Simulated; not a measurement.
Reactions of CH$_{6}$ClNOSi, SMILES `C[Si](N)(O)Cl`.

Computed with an electronic-structure code on PBE0-D4/def2-TZVP structures; ΔE is electronic, products minus reactants. CCSD(T)/CBS is the MP2 limit (def2-TZVPP, def2-QZVPP) plus CCSD(T) − MP2 in def2-TZVPP, frozen cores. This one scheme is used for every species. Functionals use def2-TZVPP. Triplets are unrestricted, without spin–orbit coupling. For Br outer-core shells are correlated without core-valence functions, which leaves a few kJ/mol of doubt a bond. Scalar relativity is left out up to krypton. Each species was taken in one conformer, which may not be the lowest.

| reaction | B2PLYP (kcal/mol) | MP2/CBS(def2) (kcal/mol) | ωB97X-V (kcal/mol) | CCSD(T)/CBS(def2) (kcal/mol) |
| --- | --- | --- | --- | --- |
| `C[Si](N)(O)Cl` + H₂S → `C[Si](O)(S)Cl` + NH₃ | 1.0 | -0.7 | 0.7 | 0.3 |
| `C[Si](N)(O)Cl` + H–F → `C[Si](O)(F)Cl` + NH₃ | -22.6 | -20.0 | -21.8 | -20.8 |
| `C[Si](N)(O)Cl` + CH₃OH → `CO[Si](C)(O)Cl` + NH₃ | -11.9 | -12.0 | -11.9 | -12.0 |
| `C[Si](N)(O)Cl` + HCl → `N[Si](O)(Cl)Cl` + CH₄ | -23.6 | -24.3 | -23.2 | -23.0 |
| `C[Si](N)(O)Cl` + CH₃OH → `CO[Si](C)(N)O` + HCl | 0.2 | 1.2 | 0.4 | 0.1 |
| `C[Si](N)(O)Cl` + HBr → `C[Si](O)(Cl)Br` + NH₃ | -7.6 | -10.0 | -7.8 | -8.6 |
| `C[Si](N)(O)Cl` + `BCN[SiH3]` → `N[SiH](O)Cl` + `BCN[SiH2]C` | 1.7 | 1.6 | 2.0 | 1.7 |
| `C[Si](N)(O)Cl` + `C=C` → `C=C[Si](N)(O)Cl` + CH₄ | -0.4 | -0.8 | -0.2 | -0.4 |
| `C[Si](N)(O)Cl` + CH₄ → `C[Si](C)(O)Cl` + NH₃ | 16.5 | 16.0 | 15.8 | 15.7 |
| `C[Si](N)(O)Cl` → `[CH2]` (triplet) + `N[SiH](O)Cl` | 114.1 | 120.2 | 119.2 | 116.8 |

Largest T1 diagnostic: 0.011, for `[CH2]` (triplet).

Wall times of runs on species here (2 to 15 atoms): PBE0-D4/def2-TZVPP single point (21 runs), 0.15 to 7 s each on 2 to 4 threads, plus one NVIDIA H100 GPU for 3 of the runs; PBE0-D4/def2-TZVP relaxation (21 runs), 0.6 s to 2.6 min each on 2 to 4 threads, plus one NVIDIA H100 GPU for 4 of the runs. They ran on various AMD EPYC, Arm Neoverse and Intel Xeon processors (where recorded). Some hosts and some GPUs were shared, and the program was a development build.
